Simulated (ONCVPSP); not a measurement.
**Building the ONCV potential for Te (PW91, scalar-relativistic).**

```json
{"Element": "tellurium", "Generator": "ONCVPSP 4.0.1", "Type": "optimised norm-conserving Vanderbilt (ONCV)", "Functional": "PW91", "Relativity": "scalar-relativistic", "Frozen core": "[Kr] 4d10", "Valence charge": "6", "Reference configuration": "5s2 5p4", "Partial waves": "5s: rc 1.45 bohr, ncon 4, nbas 9, qcut 5.3 1/bohr, 2 projectors, debl 2.6 Ha; 5p: rc 2.35 bohr, ncon 4, nbas 7, qcut 4.1 1/bohr, 3 projectors, debl 1.8 Ha; d scattering state at 0.03 Ha: rc 1.45 bohr, ncon 4, nbas 8, qcut 7.4 1/bohr, local", "Local potential": "the d channel", "Core correction": "none"}
```

All-electron outer shells of the reference configuration (PW91, scalar-relativistic, ld1.x):

```tsv
shell	level (eV)	outermost node (bohr)	outermost maximum (bohr)
4p	-114.44	0.38	0.74
4d	-41.69	0.36	0.81
5s	-15.18	0.91	1.80
5p	-6.00	1.00	2.17
```

(1) Is a potential produced?

Results:

(1) No. ONCVPSP 4.0.1 stopped with "optimize: ERROR ps0norm > uunorm, code will stop": the continuity conditions at rc already need more norm inside rc than the all-electron wave has, so norm conservation cannot be met. It happened in the s channel.

Time and hardware: the ONCVPSP run behind this lasted 0.48 s of wall time on one thread (processor not recorded).
